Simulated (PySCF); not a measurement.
PySCF input (M06-2X/def2-TZVPD):

```python
from pyscf import gto, scf, dft

mol = gto.M(
    atom='''
    C     0.00751336    1.37087273    0.17539980
    C    -1.14438497    0.35348504    0.23860383
    S    -0.00513306   -1.04373398   -0.26528146
    C     1.14640594    0.33962309    0.24881721
    H     0.00839729    2.10697436    0.97620320
    H     0.01493500    1.89327114   -0.78020484
    H    -1.99362645    0.46471405   -0.42827414
    H    -1.47835350    0.10685418    1.24474232
    H     2.00284367    0.44053075   -0.41045608
    H     1.46838097    0.08902300    1.25788018
    H     0.00234600   -0.78550894   -1.59231227
    ''',
    basis='def2-tzvpd',
    charge=1,
    spin=0,
    verbose=4,
)

mf = dft.RKS(mol, xc='m062x').density_fit(auxbasis='def2-universal-jkfit')
mf.grids.level = 4
mf.conv_tol = 1e-9
mf.max_cycle = 100
mf.max_memory = 1500
mf.kernel()
if not mf.converged:
    mf = mf.newton()
    mf.kernel(mf.make_rdm1())
mf.analyze()
```

End of the output:

```
Extra cycle  E= -516.395962659165  delta_E= -3.75e-11  |g|= 1.37e-05  |ddm|= 5.98e-05
converged SCF energy = -516.395962659165
**** SCF Summaries ****
Total Energy =                        -516.395962659164979
Nuclear Repulsion Energy =             174.449936403827451
One-electron Energy =                -1044.592461491158019
Two-electron Energy =                  353.746562428165646
Two-electron Coulomb Energy =          398.004493365787880
DFT Exchange-Correlation Energy =      -44.257930937622241
HOMO-LUMO gap [eV] =                    10.140213252670883
**** MO energy ****
MO #1   energy= -90.1928559757057  occ= 2
MO #2   energy= -10.7919992880724  occ= 2
MO #3   energy= -10.7919887722386  occ= 2
MO #4   energy= -10.749581771006   occ= 2
MO #5   energy= -8.54918349696781  occ= 2
MO #6   energy= -6.46745499036698  occ= 2
MO #7   energy= -6.46672329198781  occ= 2
MO #8   energy= -6.46487413053393  occ= 2
MO #9   energy= -1.19251100615164  occ= 2
MO #10  energy= -1.02174544368636  occ= 2
MO #11  energy= -0.99082057594396  occ= 2
MO #12  energy= -0.873687848288288 occ= 2
MO #13  energy= -0.785248087931002 occ= 2
MO #14  energy= -0.752359779018693 occ= 2
MO #15  energy= -0.692907734072324 occ= 2
MO #16  energy= -0.690946841395131 occ= 2
MO #17  energy= -0.671414698945504 occ= 2
MO #18  energy= -0.614183713353264 occ= 2
MO #19  energy= -0.610506756007724 occ= 2
MO #20  energy= -0.57983166252011  occ= 2
MO #21  energy= -0.207185695673072 occ= 0
MO #22  energy= -0.177233088693526 occ= 0
MO #23  energy= -0.153068752600198 occ= 0
MO #24  energy= -0.123352115910894 occ= 0
MO #25  energy= -0.107141306607997 occ= 0
MO #26  energy= -0.0967664086247468 occ= 0
MO #27  energy= -0.0780959119515323 occ= 0
MO #28  energy= -0.0743711948332501 occ= 0
MO #29  energy= -0.067012166287572 occ= 0
MO #30  energy= -0.0559479438214809 occ= 0
MO #31  energy= -0.0556224526251894 occ= 0
MO #32  energy= -0.0454854979901472 occ= 0
MO #33  energy= -0.0330556502822209 occ= 0
MO #34  energy= -0.0327240112196722 occ= 0
MO #35  energy= -0.00407699614124092 occ= 0
MO #36  energy= -0.00115066591074613 occ= 0
MO #37  energy= 0.0112062998826871 occ= 0
MO #38  energy= 0.0159132224535836 occ= 0
MO #39  energy= 0.0208751111791637 occ= 0
MO #40  energy= 0.0398834236313324 occ= 0
MO #41  energy= 0.0405876810165593 occ= 0
MO #42  energy= 0.0626415416701485 occ= 0
MO #43  energy= 0.0696292200122524 occ= 0
MO #44  energy= 0.0760386022180151 occ= 0
MO #45  energy= 0.0788650701629242 occ= 0
MO #46  energy= 0.0865210035441871 occ= 0
MO #47  energy= 0.0908556111292517 occ= 0
MO #48  energy= 0.103541430767244  occ= 0
MO #49  energy= 0.105144821427206  occ= 0
MO #50  energy= 0.122414815102957  occ= 0
MO #51  energy= 0.126687062540077  occ= 0
MO #52  energy= 0.131243515307798  occ= 0
MO #53  energy= 0.134001644922053  occ= 0
MO #54  energy= 0.144373977903971  occ= 0
MO #55  energy= 0.149886123576551  occ= 0
MO #56  energy= 0.150692140667165  occ= 0
MO #57  energy= 0.157465746097807  occ= 0
MO #58  energy= 0.15769779051337   occ= 0
MO #59  energy= 0.178363777105523  occ= 0
MO #60  energy= 0.195890703127845  occ= 0
MO #61  energy= 0.196067963932859  occ= 0
MO #62  energy= 0.216194142041415  occ= 0
MO #63  energy= 0.220592397991536  occ= 0
MO #64  energy= 0.223299767012155  occ= 0
MO #65  energy= 0.230748116607942  occ= 0
MO #66  energy= 0.233566032157446  occ= 0
MO #67  energy= 0.242758141150786  occ= 0
MO #68  energy= 0.251739267458022  occ= 0
MO #69  energy= 0.255934617200231  occ= 0
MO #70  energy= 0.257914405352842  occ= 0
MO #71  energy= 0.259599855418961  occ= 0
MO #72  energy= 0.269009035808887  occ= 0
MO #73  energy= 0.285550790527995  occ= 0
MO #74  energy= 0.293250826740081  occ= 0
MO #75  energy= 0.298310395941709  occ= 0
MO #76  energy= 0.308225559645481  occ= 0
MO #77  energy= 0.310466043090621  occ= 0
MO #78  energy= 0.330802544081645  occ= 0
MO #79  energy= 0.356562545054825  occ= 0
MO #80  energy= 0.365661852071098  occ= 0
MO #81  energy= 0.380906003982865  occ= 0
MO #82  energy= 0.391170036537022  occ= 0
MO #83  energy= 0.395733796591081  occ= 0
MO #84  energy= 0.411345230885973  occ= 0
MO #85  energy= 0.432533623538557  occ= 0
MO #86  energy= 0.434939027540482  occ= 0
MO #87  energy= 0.437832859869917  occ= 0
MO #88  energy= 0.481811306148785  occ= 0
MO #89  energy= 0.482710466898274  occ= 0
MO #90  energy= 0.496434277119085  occ= 0
MO #91  energy= 0.511252604933426  occ= 0
MO #92  energy= 0.515112966535533  occ= 0
MO #93  energy= 0.541403124663124  occ= 0
MO #94  energy= 0.54474656107452   occ= 0
MO #95  energy= 0.553584156663414  occ= 0
MO #96  energy= 0.563153676512445  occ= 0
MO #97  energy= 0.570651082063411  occ= 0
MO #98  energy= 0.583845534783606  occ= 0
MO #99  energy= 0.585990515381314  occ= 0
MO #100 energy= 0.600843213039565  occ= 0
MO #101 energy= 0.611660688972396  occ= 0
MO #102 energy= 0.624981014321523  occ= 0
MO #103 energy= 0.655844512772686  occ= 0
MO #104 energy= 0.666203668154318  occ= 0
MO #105 energy= 0.689886646271642  occ= 0
MO #106 energy= 0.704498593949591  occ= 0
MO #107 energy= 0.773626505340191  occ= 0
[...]
```
